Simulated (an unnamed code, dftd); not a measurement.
System: HSiOBr, charge 0, singlet. HSiOBr (SMILES Br[Si]O).
B3LYP-D3(BJ)/def2-TZVP minimum from the unnamed code:
```
O
H 1 0.9646
Si 1 1.6521 2 116.13
Br 3 2.2794 1 98.99 2 -180.00
```

Quantity: atomisation energy (electronic, to ground-state atoms), in kJ/mol. Open shells are spin-unrestricted; no spin-orbit coupling. Cores are frozen in correlated methods (noble-gas shells, and filled d and f shells in the p block). No relativity. CBS(X,Y): correlation extrapolated as X^-3, Hartree-Fock from the larger set. A bracket is a step between two methods taken in the basis named. Where a partner has so few electrons that a lower coupled-cluster level is exact, that level stands in. Spin-orbit terms, left out, reach several kcal/mol for Br and I, and more for heavier atoms.

```csv
level,program,atomisation energy (kJ/mol)
HF/def2-TZVPP,unnamed code,895.1
HF/def2-QZVPP,unnamed code,898.4
PBE-D4/def2-TZVPD,unnamed code + dftd4,___
CAM-B3LYP-D4/def2-TZVPD,unnamed code + dftd4,1326.5
CCSDT(Q)/def2-SVP,unnamed code,___
CCSDT(Q)/def2-TZVPP,unnamed code,___
"CCSD(T)/CBS(def2-TZVPP,def2-QZVPP) + [CCSDT(Q) - CCSD(T)]/def2-TZVPP",unnamed code,___
```

Q: Fill in the missing entries.

A: 
- PBE-D4/def2-TZVPD, atomisation energy (kJ/mol): 1369.3
- CCSDT(Q)/def2-SVP, atomisation energy (kJ/mol): 1202.8
- CCSDT(Q)/def2-TZVPP, atomisation energy (kJ/mol): 1289.2
- CCSD(T)/CBS(def2-TZVPP,def2-QZVPP) + [CCSDT(Q) - CCSD(T)]/def2-TZVPP, atomisation energy (kJ/mol): 1343.5
